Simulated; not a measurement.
Relaxed structures of CHBFSi, doublet (PBE0-D4/def2-TZVP; forces vanish, vibrations not checked; lower isomers may exist, and structures with a doubtful reference or unclear bonds are left out; Å). Basis: def2-TZVPP; cores frozen in the correlated methods; orbitals are unrestricted.

(1) Rank them by CCSD(T) energy, lowest first, and give each one's height above the lowest. Links in brackets join atoms within 1.22 times the sum of their covalent radii (1.1 for two metals). (An estimate is asked for; the value comes from the calculation.)
A.
CHBFSi ([F][B]1[CH][Si]1)
```
5
angstrom
B 0.4426 -0.4283 0.4373
Si -0.2913 -0.9118 -1.3916
C -0.4088 0.4755 -0.3300
F 1.1499 -0.7312 1.4888
H -0.7861 1.4706 -0.1202
```
B.
CHBFSi ([F][C]1[BH][Si]1)
```
5
angstrom
B -0.4271 0.5964 -0.2527
Si -0.1818 -1.0460 -1.3093
C 0.4005 -0.5506 0.2448
F 1.0652 -0.6814 1.3754
H -0.8568 1.6816 -0.0582
```
C.
CHBFSi ([F][BH][C][Si])
```
5
angstrom
B -0.6092 1.0587 0.1011
Si 0.3889 -1.6681 -1.2220
C -0.1001 -0.2230 -0.4756
F -0.0947 1.6043 1.2013
H -1.5193 1.6262 -0.4436
```

The T1 diagnostic stays at or below 0.029. ⟨S²⟩ of the unrestricted Hartree–Fock references: 0.79 to 0.81 (a pure state has 0.75). The unrestricted reference is spin-contaminated, which hurts MP2 most.

Answers

(1) Computed: A (0.0 kJ/mol), C (73.0 kJ/mol), B (216.8 kJ/mol). Heights count from the lowest.

For scale, one of the runs: CCSD(T)/def2-TZVPP, 149 basis functions, launched by `dft run in.yaml --threads 2 --pin off --events-out ev --progress --plain --max-ram 4352MiB`. Time: 44 s of wall clock on 2 CPU threads of an Intel Xeon; the host was shared. Peak host memory: 2.2 GiB.
